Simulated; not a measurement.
Computed with an electronic-structure code on PBE0-D4/def2-TZVP structures; ΔE is electronic, products minus reactants. CBS: MP2 limit from def2 TZ/QZ plus the TZ coupled-cluster correction, frozen cores. DFT in def2-TZVPP. Elements past krypton have def2 core potentials. For I outer-core shells are correlated without core-valence functions, which leaves a few kJ/mol of doubt a bond. Each species was taken in one conformer, which may not be the lowest. Close contacts that the SMILES don't draw, and that count in the energies: O···B 1.66 Å in `BC(O)O`.

`B[SiH](C)Cl` + `OC(O)I` → `C[SiH](Cl)I` + `BC(O)O`  (formal exchange of groups at the Si–B bond)

`B[SiH](C)Cl`:

```xyz
10

B     1.420   -1.091   -0.504
Si   -0.429   -0.359   -0.286
C    -0.683    1.038    0.917
Cl   -0.558    0.381   -2.236
H     1.605   -2.189   -0.936
H     2.369   -0.385   -0.327
H    -1.517   -1.361   -0.137
H     0.073    1.813    0.776
H    -1.671    1.486    0.790
H    -0.608    0.667    1.943
```

`OC(O)I`:

Z-matrix (Å, degrees):
```
C
O 1 1.380
I 1 2.186 2 105.0
O 1 1.365 2 113.7 3 -123.2
H 1 1.090 2 113.8 3 113.5
H 2 0.966 1 107.4 3 -175.5
H 4 0.965 1 108.5 2 55.0
```

`C[SiH](Cl)I`:

Cartesian coordinates in Å:
```
C 0.805 -0.545 -0.404
Si -0.569 0.343 0.461
Cl -2.319 -0.702 0.232
I -0.833 2.581 -0.471
H 1.743 -0.001 -0.273
H 0.916 -1.550 0.012
H 0.595 -0.627 -1.471
H -0.339 0.501 1.913
```

`BC(O)O`:

```xyz
9

B    -1.056    0.384   -0.013
C     0.401    0.069    0.392
O    -0.113   -0.659   -0.895
O     1.420    0.898    0.091
H    -1.942   -0.204    0.540
H    -1.273    1.366   -0.656
H     0.652   -0.715    1.109
H    -0.349   -1.566   -0.673
H     2.259    0.426    0.106
```

(1) Is it downhill or uphill in electronic energy at CCSD(T)/CBS, and by how much? (Best estimate.)

(2) What do these levels give: LDA (SPW92), CAM-B3LYP-D4, PBE-QIDH, LC-ωPBE, CCSD(T)/def2-SVP, CCSD(T)/def2-TZVPP? (Estimate.)

Largest T1 diagnostic among the species: 0.013.

## Answers

(1) Computed: Downhill: ΔE = -1.56 eV.

(2) The program gave: LDA (SPW92) -1.72, CAM-B3LYP-D4 -1.54, PBE-QIDH -1.63, LC-ωPBE -1.66, CCSD(T)/def2-SVP -1.57, CCSD(T)/def2-TZVPP -1.53 eV.

In def2-TZVPP, CCSD(T) changes the Hartree–Fock value by −0.22 eV (the triples alone add −0.03 eV) and MP2 changes it by −0.36 eV. From BLYP to BHLYP (50 % exact exchange), in def2-TZVPP and without D4, ΔE moves by −0.04 eV.

Wall times of runs on species here (7 to 10 atoms): LC-wPBE/def2-TZVPP single point (3 runs), 1.6 to 3.6 s each on 2 threads; PBE0-D4/def2-TZVPP single point (4 runs), 1.7 to 4.1 s each on 2 to 4 threads; CAM-B3LYP-D4/def2-TZVPP single point (4 runs), 2.1 to 4.7 s each on 2 to 4 threads; B3LYP-D4/def2-TZVPP single point (4 runs), 2.3 to 7 s each on 2 to 4 threads; CCSD(T)/def2-TZVPP single point (4 runs), 56 s to 1.8 min each on 2 to 4 threads; PBE0-D4/def2-TZVP vibrational analysis (4 runs), 61 s to 2.7 min each on 2 to 4 threads. They ran on various Arm Neoverse and Intel Xeon processors. The hosts were shared, and the program was a development build.
